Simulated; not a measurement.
**Pulling the pair apart**

The pair of Li⁺ (SMILES [Li+], atom 1) and CH₂O₂ (SMILES OC=O, atoms 2–6), both closed shells, in one local arrangement (a lower one may exist), relaxed at PBE0-D4/def2-TZVP:

```
atom    x (Å)    y (Å)    z (Å)
 Li1   0.0295   0.2677  -2.5786
  O2   0.2453  -0.4720   1.3209
  C3  -0.2292   0.2518   0.3624
  O4   0.0119   0.0823  -0.8235
  H5   0.8248  -1.1777   0.9864
  H6  -0.8823   1.0479   0.7323
```

CH₂O₂ is shifted rigidly along the line between the mean atom positions of the two fragments (negative: closer). Counterpoise interaction energies in kcal/mol. Program: an electronic-structure code. Basis: def2-TZVPPD. Cores are frozen in the correlated methods. The outer core shell of Li, Na, Mg and K is correlated. B3LYP uses VWN-RPA correlation.

```tsv
shift (Å)	PBE0-D4	B3LYP-D4	wB97M-V
-0.18	-37.63	-38.35	-36.86
-0.09	-40.41	-41.14	-39.79
0.00	-41.19	-41.92	-40.67
0.09	-40.68	-41.40	-40.26
0.21	-38.74	-39.43	-38.42
0.44	-33.70	-34.37	-33.41
0.88	-24.78	-25.69	-24.03
1.76	-13.50	-13.89	-13.08
```

(1) What does CCSD(T) give at these shifts? (An estimate is asked for; the value comes from the calculation.)

No T1 diagnostic of these runs exceeds 0.017.

Results:

(1) Computed: -34.16, -37.34, -38.45, -38.23, -36.62, -31.97, -23.09, -12.60 kcal/mol. For zero shift, CCSD(T) at an estimated basis limit (MP2 extrapolated from triple and quadruple zeta, plus CCSD(T) − MP2 in triple zeta) gives -39.47 kcal/mol. These are counterpoise interaction energies, counted from the two frozen fragments.

For scale, one of the runs: CCSD(T)/def2-TZVPPD, 173 basis functions, launched by `dft run in.yaml --threads 2 --pin off --events-out ev --progress --plain --max-ram 5222MiB`. Time: 26 s of wall clock on 2 CPU threads of an Arm Neoverse V2; the host was shared. Peak host memory: 1.6 GiB.
